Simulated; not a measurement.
Molecule: C$_{3}$H$_{7}$Si (charge 0, doublet). It need not be the lowest isomer of its formula. 
Structure (B3LYP-D3(BJ)/def2-TZVP minimum search):
SMILES: [C](=C)C[SiH3]
```xyz
11

C     -2.3345     0.3499    -0.0017
C     -1.1816    -0.0214     0.4870
C     -0.0118    -0.8308     0.1692
Si     1.5070     0.2437    -0.2041
H     -2.7052    -0.0460    -0.9509
H     -2.9825     1.0557     0.5070
H      0.2406    -1.5014     0.9966
H     -0.2072    -1.4668    -0.7092
H      1.2343     1.0974    -1.3819
H      1.8239     1.0980     0.9621
H      2.6656    -0.6358    -0.4935
```
Charge 0, spin multiplicity 2.

Basis-set convergence of Hartree-Fock and CCSD(T) correlation energies (hartree) with the program. Valence correlation only, unless marked. UHF or UKS for open shells. No spin-orbit coupling. No relativistic terms.

The UHF reference is spin-contaminated (<S^2> 0.15 over the pure value in the largest basis). 

```csv
basis,functions,E(HF),"E(corr, CCSD(T))"
aug-cc-pV(D+d)Z,164,-406.54741,-0.58178
aug-cc-pV(T+d)Z,354,-406.58854,-0.68019
aug-cc-pV(Q+d)Z,651,-406.59859,-0.70777
```

Extrapolating the two largest sets (X = 3 and 4) as X^-3: E(corr) = (64·(-0.70777) - 27·(-0.68019))/37 = -0.7279 Eh, an estimate of the basis-set limit. The largest set recovers 97.2 % of it, the smallest 79.9 %.
